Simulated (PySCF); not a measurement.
**Nuclear repulsion and electron count by hand**

System: H₃O₂, charge +1, singlet, at a GFN2-xTB geometry. Level: CCSD(T)/cc-pVDZ in PySCF. Sums are taken with unrounded values, so a last digit can differ.

Coordinates (Å):

```
atom         x         y         z
----  --------  --------  --------
O1     0.62376  -0.28461   0.32145
O2    -0.53954   0.25004  -0.28747
H3     1.36664  -0.20583  -0.31616
H4    -0.83825   0.98284   0.32574
H5    -1.20211  -0.50044  -0.28146
```

Problem. Work out the nuclear repulsion energy and the numbers of alpha and beta electrons.

Solution. In atomic units each pair adds Z_i Z_j / r_ij, with r in bohr (1 bohr = 0.529177 Å).
| pair | r (Å) | r (bohr) | Z_i Z_j | term (Eh) |
|---|---|---|---|---|
| O1-O2 | 1.4177 | 2.6791 | 64 | 23.8888 |
| O1-H3 | 0.9822 | 1.8560 | 8 | 4.3103 |
| O1-H4 | 1.9349 | 3.6565 | 8 | 2.1879 |
| O1-H5 | 1.9349 | 3.6565 | 8 | 2.1879 |
| O2-H3 | 1.9601 | 3.7041 | 8 | 2.1597 |
| O2-H4 | 1.0011 | 1.8918 | 8 | 4.2287 |
| O2-H5 | 1.0011 | 1.8918 | 8 | 4.2287 |
| H3-H4 | 2.5858 | 4.8865 | 1 | 0.2046 |
| H3-H5 | 2.5858 | 4.8865 | 1 | 0.2046 |
| H4-H5 | 1.6435 | 3.1058 | 1 | 0.3220 |
The sum is 43.9233 Eh; PySCF gives 43.9233 Eh. The atomic numbers add up to 19, so at charge +1 there are 18 electrons; multiplicity 1 means 0 unpaired, so 9 alpha and 9 beta.
